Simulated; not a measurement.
The gradient vanishes at this geometry of [SnH(OH)2]+ (point group Cs).

```xyz
6

Sn    -0.4370     0.0000     0.3591
H     -1.5552     0.0000     1.6329
O     -1.0644     0.0000    -1.4489
H     -0.3558     0.0000    -2.1270
O      1.4862     0.0000     0.3543
H      1.9260     0.0000     1.2297
```
Charge +1, spin multiplicity 1.

Is this stationary point a minimum or a saddle point for PBE/def2-TZVP with def2 ECPs, restricted? Give the evidence from the Hessian.

Minimum. Modes (cm⁻¹): 155, 322, 368, 436, 465, 657 (the lowest ones).
